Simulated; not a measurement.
Results of a calculation; reference values are marked as such.
All-electron atom: the sulfur ion S+ in [Ne] 3s2 3p2 4s1 (not the ground configuration).

Code: a radial shooting solver on a logarithmic mesh with Libxc functionals. Model: non-relativistic Kohn-Sham, exchange-only PBE, spin-polarised, spherical densities, point nucleus; open shells are filled with parallel spins first.

Energy parts (eV):
| part | energy |
|---|---|
| total | -10790.805 |
| kinetic | 10790.805 |
| electron-nucleus | -25459.309 |
| Hartree | 4540.327 |
| exchange | -662.627 |

Orbitals (lengths in bohr, moments of r in powers of bohr):
orbital,occ.,eigenvalue (eV),<r^4>
1s up,1,-2416.357,0.0004174
1s down,1,-2415.985,0.0004172
2s up,1,-227.7109,0.1381
2s down,1,-227.2980,0.1370
2p up,3,-174.0318,0.1301
2p down,3,-173.4875,0.1286
3s up,1,-32.8205,13.68
3s down,1,-29.4169,14.30
3p up,2,-21.6587,24.41
3p down,0,-18.3723,26.87
4s up,1,-7.4225,709.3

The highest occupied level is 4s up at -7.423 eV. The configuration is held as typed, so some empty levels lie below it. Virial ratio -V/T = 2.00000.

Run time: the run behind this took 0.14 s (wall time) on one thread (processor not recorded).
